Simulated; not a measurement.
Reactions of CH7AlN2, SMILES `C[NH][AlH][NH2]`.

Gas-phase electronic energies from the program, PBE0-D4/def2-TZVP geometries. CCSD(T)/CBS adds triple-zeta CCSD(T) − MP2 to the extrapolated MP2 energy (def2 sets, frozen cores). This one scheme is used for every species. Functionals use def2-TZVPP. For Ge outer-core shells are correlated without core-valence functions, which leaves a few kJ/mol of doubt a bond. Scalar relativity is left out up to krypton. One conformer a species, not always the lowest.

```tsv
reaction	PBE0-D4 (kJ/mol)	MP2/CBS(def2) (kJ/mol)	ωB97X-V (kJ/mol)	CCSD(T)/CBS(def2) (kJ/mol)
`C[NH][AlH][NH2]` + H₂O → `[NH2][AlH][OH]` + CH₃NH₂	-48	-49	-53	-49
`C[NH][AlH][NH2]` + H₂O → `C[NH][AlH][OH]` + NH₃	-46	-47	-49	-47
`C[NH][AlH][NH2]` + silanol → `C[NH][AlH][O][SiH3]` + NH₃	-75	-78	-77	-78
`C[NH][AlH][NH2]` + H₂S → `C[NH][AlH][SH]` + NH₃	-34	-31	-27	-29
`C[NH][AlH][NH2]` + `BS` → `B[S][AlH][NH2]` + CH₃NH₂	-20	-18	-14	-16
`C[NH][AlH][NH2]` + dimethylamine → `CN[CH2][AlH][NH2]` + CH₃NH₂	96	105	100	102
`C[NH][AlH][NH2]` + `[CH3][Ge]([OH])([OH])[OH]` → `C[O][Ge]([CH3])([OH])[OH]` + `[NH2][AlH][NH2]`	15	15	11	13
`C[NH][AlH][NH2]` + HCl → `C[NH][AlH][Cl]` + NH₃	-87	-87	-85	-85
`C[NH][AlH][NH2]` + `[SiH3]S` → `[NH2][AlH][SiH2]S` + CH₃NH₂	65	89	79	80
```

Largest T1 diagnostic: 0.015, for `BS`.

Wall-clock times of runs on species here: PBE0-D4/def2-TZVP vibrational analysis (18 runs), 0.8 s to 5.3 min each. They ran on 2 to 4 threads of various AMD EPYC, Arm Neoverse and Intel Xeon processors (where recorded). Some shared hosts; development build.
